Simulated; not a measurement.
Minus the highest occupied eigenvalue as an estimate of the ionisation energy, U60+ to U79+. The LB94 potential has the -1/r tail that LDA and GGA lack but no energy functional. All-electron calculation, scalar-relativistic Kohn-Sham, LB94 model potential, spin-polarised, spherical densities, finite nucleus; open shells are filled with parallel spins first (spin-orbit coupling, left out, can overturn this in heavy ions); Fermi nuclear charge, rms radius 5.8571 fm. Program: a radial shooting solver on a logarithmic mesh with Libxc functionals.

species,configuration,HOMO,-e(HOMO) (eV),<r> (bohr),"IE, NIST (eV)",kind
U60+,[Ar] 3d10 4s2 4p2,4p up,4004.9,0.299,4214,theory
U61+,[Ar] 3d10 4s2 4p1,4p up,4083.3,0.298,4299,theory
U62+,[Ar] 3d10 4s2,4s,4553.5,0.285,4513,theory
U63+,[Ar] 3d10 4s1,4s up,4638.2,0.284,4598,semi-emp.
U64+,[Ar] 3d10,3d,7450.8,0.134,7393,theory
U65+,[Ar] 3d9,3d down,7621.0,0.133,7550,theory
U66+,[Ar] 3d8,3d down,7792.3,0.132,7730,theory
U67+,[Ar] 3d7,3d down,7964.7,0.131,7910,theory
U68+,[Ar] 3d6,3d down,8138.0,0.131,8090,theory
U69+,[Ar] 3d5,3d up,8348.8,0.130,8260,theory
U70+,[Ar] 3d4,3d up,8527.1,0.129,8650,theory
U71+,[Ar] 3d3,3d up,8706.6,0.128,8830,theory
U72+,[Ar] 3d2,3d up,8887.1,0.127,9030,theory
U73+,[Ar] 3d1,3d up,9068.4,0.127,9210,theory
U74+,[Ar],3p,9985.1,0.141,9720,theory
U75+,[Ne] 3s2 3p5,3p down,10148.7,0.141,9870,theory
U76+,[Ne] 3s2 3p4,3p down,10312.7,0.140,10040,theory
U77+,[Ne] 3s2 3p3,3p up,10501.9,0.140,10200,theory
U78+,[Ne] 3s2 3p2,3p up,10668.4,0.139,11410,theory
U79+,[Ne] 3s2 3p1,3p up,10835.3,0.139,11600,theory

Reference values: NIST Atomic Spectra Database (exp. = measured, semi-emp. = semi-empirical, theory = theoretical value adopted there). Open shells are spherical and high-spin; term and fine-structure splittings are not resolved. Spin-orbit splitting is averaged out at the scalar-relativistic level.

Run times: 20 timed runs behind this took 0.11 to 0.17 s of wall time each (median 0.14 s), on one thread (processor not recorded).
